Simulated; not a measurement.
Input (wB97X-V/def2-TZVP):

Input:
```yaml
crystal:
  periodic: [false, false, false]
  atoms:
    - {symbol: Nb, position_ang: [-0.00000000, -0.00000000, -0.27558383]}
    - {symbol: O, position_ang: [0.00000000, 0.00000000, 1.41236713]}
basis:
  gaussian:
    orbitals: def2-TZVP
hamiltonian:
  xc: {name: wB97X-V}
magnetization: {spin_polarized: true, initial_magnetization: 3}
relax: {f_tol: 0.003, max_steps: 100}
```

Output:

```
Functional definition: wB97X-V
integrals: 0.03 GiB planned
493 factors; their error is unknown
integrals: 0.06 GiB planned
126 factors; integrals over basis functions are off by at most 2.2e-5 eV
mean field: 0.33 GiB planned
mean field evaluation 1: about -3587.6271 eV, gradient 4.4e1 eV
mean field evaluation 2: about -3542.7742 eV, gradient 1.2e2 eV
mean field evaluation 4: about -3595.0065 eV, gradient 2.6e0 eV
mean field evaluation 8: about -3595.0686 eV, gradient 7.5e-2 eV
mean field evaluation 16: about -3595.0882 eV, gradient 2.8e-4 eV
mean field evaluation 32: about -3595.0882 eV, gradient 3.3e-5 eV
mean field -3595.08822226 eV, -132.1170553296 hartree, gradient 3.3e-5 eV, S^2 3.763798; 3 other end points of the search recorded, 0 dependent functions left out
the calculation of the forces begins
reference -3595.08822301 eV, -132.1170553572 hartree; 12, 9 occupied and 59, 62 virtual orbitals, 493 factors
relax step   1: F+E_penalty+E_count = -3595.08822226 eV  Δ(F+E_penalty+E_count) = +0.000e0 eV  max|allowed force component| = 8.350e-1 eV/Å  Δτ_max = 0.0000 Å  (82 SCF iters, accepted)
these checks for a lower state are left out or cut short: starts, cluster_reference, orbital_swaps, neighbouring_geometries, increment
integrals: 0.03 GiB planned
493 factors; their error is unknown
integrals: 0.06 GiB planned
126 factors; integrals over basis functions are off by at most 2.2e-5 eV
mean field: 0.33 GiB planned
mean field -3595.09453918 eV, -132.1172874723 hartree, gradient 2.5e-5 eV, S^2 3.762957; 0 other end points of the search recorded, 0 dependent functions left out
the calculation of the forces begins
reference -3595.09453996 eV, -132.1172875010 hartree; 12, 9 occupied and 59, 62 virtual orbitals, 493 factors
relax step   2: F+E_penalty+E_count = -3595.09453918 eV  Δ(F+E_penalty+E_count) = -6.317e-3 eV  max|allowed force component| = 1.335e-1 eV/Å  Δτ_max = 0.0065 Å  (60 SCF iters, accepted)
these checks for a lower state are left out or cut short: starts, cluster_reference, orbital_swaps, neighbouring_geometries, increment
integrals: 0.03 GiB planned
493 factors; their error is unknown
integrals: 0.06 GiB planned
126 factors; integrals over basis functions are off by at most 2.2e-5 eV
mean field: 0.33 GiB planned
mean field -3595.09469784 eV, -132.1172933031 hartree, gradient 2.1e-5 eV, S^2 3.762808; 0 other end points of the search recorded, 0 dependent functions left out
the calculation of the forces begins
reference -3595.09469863 eV, -132.1172933320 hartree; 12, 9 occupied and 59, 62 virtual orbitals, 493 factors
relax step   3: F+E_penalty+E_count = -3595.09469784 eV  Δ(F+E_penalty+E_count) = -1.587e-4 eV  max|allowed force component| = 2.078e-3 eV/Å  Δτ_max = 0.0012 Å  (61 SCF iters, accepted)
integrals: 0.03 GiB planned
493 factors; their error is unknown
integrals: 0.06 GiB planned
126 factors; integrals over basis functions are off by at most 2.2e-5 eV
mean field: 0.33 GiB planned
mean field evaluation 64: about -3595.0947 eV, gradient 5.5e-3 eV
mean field -3595.09469784 eV, -132.1172933031 hartree, gradient 2.1e-5 eV, S^2 3.762808; 6 other end points of the search recorded, 0 dependent functions left out
the calculation of the forces begins
reference -3595.09469863 eV, -132.1172933320 hartree; 12, 9 occupied and 59, 62 virtual orbitals, 493 factors
Total energy: -3595.09469863 eV, -132.1172933320 hartree
Atom 0 at    -0.000000    -0.000000    -0.267905 Å, force    -0.000000     0.000000    -0.002078 eV/Å
Atom 1 at     0.000000     0.000000     1.404689 Å, force    -0.000000     0.000000     0.002078 eV/Å
Dipole moment:    -0.000000     0.000000    -0.766349 e Å
```

The spin state was set by rule; other spins were not relaxed.
